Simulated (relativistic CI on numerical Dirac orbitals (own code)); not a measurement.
## Level scheme of Db53+

Method of calculation: Dirac-Coulomb-Breit CI, orbitals from a KLI potential per configuration, model QED, unscaled Slater integrals (own radial code, finite nucleus).

CI space (outside the closed core [Ar] 3d10): 4s2 4p6 4d10 4f6, 4s2 4p6 4d9 4f7, 4s2 4p6 4d10 4f5 5s, 4s2 4p5 4d10 4f7, 4s2 4p6 4d10 4f5 5p, 4s2 4p6 4d10 4f4 5s2, 4s 4p6 4d10 4f7, 4p6 4d10 4f8, 4s2 4p6 4d10 4f5 6s, 4s2 4p5 4d10 4f5 5s2, 4s2 4p6 4d10 4f5 7s. Levels of other configurations are missing.

```tsv
No.	Configuration	Term	J	E (eV)	%	Landé g	jj configuration (%)
41	4s2 4p6 4d10 4f6	3G	5	79.5104	28	1.112	4f5/2^4 4f7/2^2 (92)
42	4s2 4p6 4d10 4f6	3K	6	80.7241	24	1.012	4f5/2^4 4f7/2^2 (81)
43	4s2 4p6 4d10 4f6	3P	1	82.0503	33	1.120	4f5/2^4 4f7/2^2 (77)
44	4s2 4p6 4d10 4f6	3F	2	83.6333	25	1.006	4f5/2^4 4f7/2^2 (83)
45	4s2 4p6 4d10 4f6	3F	3	84.5580	23	1.180	4f5/2^3 4f7/2^3 (88)
46	4s2 4p6 4d10 4f6	7F	1	84.8400	30	1.034	4f5/2^3 4f7/2^3 (84)
47	4s2 4p6 4d10 4f6	7F	6	84.9691	27	1.103	4f5/2^3 4f7/2^3 (84)
48	4s2 4p6 4d10 4f6	7F	4	86.8388	30	1.146	4f5/2^3 4f7/2^3 (76)
49	4s2 4p6 4d10 4f6	3D	3	87.2547	26	1.090	4f5/2^4 4f7/2^2 (82)
50	4s2 4p6 4d10 4f6	7F	5	87.4290	34	1.130	4f5/2^3 4f7/2^3 (80)
51	4s2 4p6 4d10 4f6	3O	10	88.6527	40	1.046	4f5/2^3 4f7/2^3 (98)
52	4s2 4p6 4d10 4f6	3H	4	88.7560	40	0.945	4f5/2^4 4f7/2^2 (67)
53	4s2 4p6 4d10 4f6	5L	7	88.8179	33	1.077	4f5/2^3 4f7/2^3 (93)
54	4s2 4p6 4d10 4f6	7F	2	88.8759	21	1.039	4f5/2^3 4f7/2^3 (82)
55	4s2 4p6 4d10 4f6	5L	8	89.7865	44	1.034	4f5/2^3 4f7/2^3 (93)
56	4s2 4p6 4d10 4f6	5L	9	90.1226	46	1.050	4f5/2^3 4f7/2^3 (94)
57	4s2 4p6 4d10 4f6	5D	3	90.9300	31	1.021	4f5/2^3 4f7/2^3 (91)
58	4s2 4p6 4d10 4f6	3O	11	91.5838	62	1.030	4f5/2^3 4f7/2^3 (100)
59	4s2 4p6 4d10 4f6	5H	6	92.1707	25	1.080	4f5/2^3 4f7/2^3 (80)
60	4s2 4p6 4d10 4f6	3O	12	92.2892	50	1.033	4f5/2^3 4f7/2^3 (99)
61	4s2 4p6 4d10 4f6	5I	4	92.3683	27	1.011	4f5/2^3 4f7/2^3 (90)
62	4s2 4p6 4d10 4f6	3I	5	92.4580	25	1.051	4f5/2^3 4f7/2^3 (93)
63	4s2 4p6 4d10 4f6	5H	5	92.6904	31	1.093	4f5/2^3 4f7/2^3 (97)
64	4s2 4p6 4d10 4f6	5G	6	92.9534	26	1.109	4f5/2^3 4f7/2^3 (51)
65	4s2 4p6 4d10 4f6	3F	2	93.4376	28	1.012	4f5/2^4 4f7/2^2 (60)
66	4s2 4p6 4d10 4f6	3P	0	93.6008	39		4f5/2^3 4f7/2^3 (70)
67	4s2 4p6 4d10 4f6	3K	8	93.7542	32	1.053	4f5/2^3 4f7/2^3 (92)
68	4s2 4p6 4d10 4f6	3K	7	93.8540	41	1.062	4f5/2^3 4f7/2^3 (98)
69	4s2 4p6 4d10 4f6	5K	9	94.0649	31	1.055	4f5/2^3 4f7/2^3 (99)
70	4s2 4p6 4d10 4f6	5P	1	94.1794	36	1.409	4f5/2^3 4f7/2^3 (98)
71	4s2 4p6 4d10 4f6	5G	3	94.6646	30	1.050	4f5/2^3 4f7/2^3 (91)
72	4s2 4p6 4d10 4f6	5G	6	94.7182	28	1.126	4f5/2^3 4f7/2^3 (73)
73	4s2 4p6 4d10 4f6	5G	4	94.9350	24	1.048	4f5/2^3 4f7/2^3 (85)
74	4s2 4p6 4d10 4f6	3H	5	95.6588	23	1.011	4f5/2^3 4f7/2^3 (95)
75	4s2 4p6 4d10 4f6	3M	8	95.7184	43	1.023	4f5/2^3 4f7/2^3 (97)
76	4s2 4p6 4d10 4f6	3F	4	96.0659	31	1.138	4f5/2^4 4f7/2^2 (79)
77	4s2 4p6 4d10 4f6	3N	10	96.0760	46	1.020	4f5/2^3 4f7/2^3 (98)
78	4s2 4p6 4d10 4f6	5I	6	96.3450	22	1.058	4f5/2^3 4f7/2^3 (91)
79	4s2 4p6 4d10 4f6	3K	7	96.8533	29	1.052	4f5/2^3 4f7/2^3 (96)
80	4s2 4p6 4d10 4f6	3D	2	97.0817	27	1.186	4f5/2^3 4f7/2^3 (83)
81	4s2 4p6 4d10 4f6	5G	3	97.2460	25	0.995	4f5/2^3 4f7/2^3 (94)
82	4s2 4p6 4d10 4f6	5G	4	97.7946	29	0.998	4f5/2^3 4f7/2^3 (92)
83	4s2 4p6 4d10 4f6	1M	9	97.9234	56	1.010	4f5/2^3 4f7/2^3 (99)
84	4s2 4p6 4d10 4f6	3K	7	98.1368	27	1.041	4f5/2^3 4f7/2^3 (93)
85	4s2 4p6 4d10 4f6	3G	3	98.6797	34	0.949	4f5/2^3 4f7/2^3 (90)
```

Energies count from the lowest computed level. Filled j subshells are mostly left out of the jj labels.

The mean weight of the leading LS term, summed over parents, in these 45 levels is 32 %, and that of the leading jj configuration (from the same eigenvectors) 87 %, so jj coupling describes them better and the LS labels are nominal.

At this charge energies of transitions that change n are usually good to better than 1 %, and those within a shell (Δn = 0) to a few per cent.

LS names give the leading component of a level, which can be under half, so a name can repeat, a term be missing and a line seem to break the LS rules.

Time and hardware: the calculation behind this took 13 s on one thread (processor not recorded).
